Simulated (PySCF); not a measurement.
(Me)3Hf-O-SiH3, C3H12HfOSi (singlet state).
Geometry (PBE0-D3(BJ)/def2-SVP, Å), atoms numbered from 1 in this order:
```xyz
18
C3H12HfOSi angstrom
Hf    -0.2915    0.0212   -0.2324
C     -0.6637    2.1563   -0.7020
C     -2.1897   -0.8397    0.5278
C      0.1959   -0.9890   -2.1463
O      1.1667   -0.1538    1.0445
Si     2.4097   -0.3019    2.1352
H      0.2450    2.6828   -1.0461
H     -1.0545    2.7180    0.1664
H     -1.4158    2.2445   -1.5095
H     -2.0955   -1.4152    1.4653
H     -2.9283   -0.0359    0.7123
H     -2.6336   -1.5155   -0.2282
H      0.5119   -2.0398   -2.0135
H     -0.6909   -0.9985   -2.8087
H      1.0055   -0.4745   -2.6961
H      2.0629    0.4102    3.4019
H      3.6577    0.2923    1.5690
H      2.6519   -1.7446    2.4382
```

Theory: TDDFT CAM-B3LYP/def2-SVPD, vertical, gas phase, core orbitals frozen in the response, def2 core potentials past Kr (PySCF). Spin–orbit coupling is left out.

Transition dipole moments from the ground state, in atomic units and in the frame of the coordinates above (overall signs are arbitrary), for the states with f of 0.002 or more among the lowest 8:

```
state  E (eV)      μx     μy      μz
   S4   5.664  -0.134  0.035  -0.119
   S7   6.463   0.168  0.069  -0.155
   S8   6.476  -0.036  0.219   0.057
```

Problem. Work out the oscillator strengths.

Solution. f = (2/3) ΔE |μ|² with ΔE in hartree (27.2114 eV).

```csv
state,|μ|² (au),|μ| (D),f
S4,0.034,0.47,0.005
S7,0.057,0.61,0.009
S8,0.053,0.58,0.008
```

Time: 82 s of wall time (with the writing of density and orbital grids); peak memory 1.3 GiB. Hardware: one thread, Arm Neoverse V1 (aarch64), no GPU, on a shared host.
